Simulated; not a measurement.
Reactions of `[SiH3][GeH2][B](Cl)Cl`.

Calculated with an electronic-structure code (gas phase, PBE0-D4/def2-TZVP geometries, no zero-point term in ΔE). CCSD(T)/CBS is the MP2 limit (def2-TZVPP, def2-QZVPP) plus CCSD(T) − MP2 in def2-TZVPP, frozen cores. This one scheme is used for every species. DFT in def2-TZVPP. B3LYP here is the variant with VWN-RPA as its local correlation; programs differ in this. def2 core potentials past Kr. For Ge, In, Se outer-core shells are correlated without core-valence functions, which leaves a few kJ/mol of doubt a bond. Scalar relativity is left out up to krypton. Each species was taken in one conformer, which may not be the lowest.

| reaction | CCSD(T)/CBS(def2) (eV) |
| --- | --- |
| `[SiH3][GeH2][B](Cl)Cl` + `C[NH][GeH3]` → `C[NH][GeH2][SiH3]` + `Cl[B](Cl)[GeH3]` | 0.11 |
| `[SiH3][GeH2][B](Cl)Cl` + `[OH][In]([SH])[O][SiH3]` → `[SiH3][O][In]([SH])[O][SiH3]` + `Cl[B](Cl)[GeH3]` | -0.79 |
| `[SiH3][GeH2][B](Cl)Cl` + `C[Se]CO` → `C[Se]B(Cl)Cl` + `O[CH2][GeH2][SiH3]` | ? |
| `[SiH3][GeH2][B](Cl)Cl` + H–F → `[F][GeH2][SiH3]` + `ClBCl` | -0.43 |
| `[SiH3][GeH2][B](Cl)Cl` + `C#CCO` → `O[CH2][GeH2][SiH3]` + `C#CB(Cl)Cl` | ? |
| `[SiH3][GeH2][B](Cl)Cl` + CH₃OH → `COB(Cl)Cl` + `[SiH3][GeH3]` | -1.37 |
| `[SiH3][GeH2][B](Cl)Cl` + `C=CNC` → `C=CB(Cl)Cl` + `C[NH][GeH2][SiH3]` | ? |
| `[SiH3][GeH2][B](Cl)Cl` + `CCN` → `N[CH2][GeH2][SiH3]` + `CB(Cl)Cl` | -0.26 |
| `[SiH3][GeH2][B](Cl)Cl` + CH₃NH₂ → `C[NH][GeH2][SiH3]` + `ClBCl` | 0.07 |
| `[SiH3][GeH2][B](Cl)Cl` + `CNNC` → `CNB(Cl)Cl` + `C[NH][GeH2][SiH3]` | -2.84 |

Question: Fill in the missing values. (An estimate is asked.)

Answer: Computed: `[SiH3][GeH2][B](Cl)Cl` + `C[Se]CO` → `C[Se]B(Cl)Cl` + `O[CH2][GeH2][SiH3]`: -0.70 eV; `[SiH3][GeH2][B](Cl)Cl` + `C#CCO` → `O[CH2][GeH2][SiH3]` + `C#CB(Cl)Cl`: -0.34 eV; `[SiH3][GeH2][B](Cl)Cl` + `C=CNC` → `C=CB(Cl)Cl` + `C[NH][GeH2][SiH3]`: -0.54 eV.

Largest T1 diagnostic: 0.016, for `[OH][In]([SH])[O][SiH3]`.

Wall times of runs on species here (2 to 13 atoms): PBE0-D4/def2-TZVPP single point (25 runs), 0.15 to 9.5 s each on 2 to 4 threads, plus one NVIDIA H100 GPU for 2 of the runs; PBE0-D4/def2-TZVP vibrational analysis (19 runs), 1.2 s to 2.8 min each on 2 to 4 threads. They ran on various AMD EPYC, Arm Neoverse and Intel Xeon processors (where recorded). Some hosts and some GPUs were shared, so the times are rough. The program was a development build.
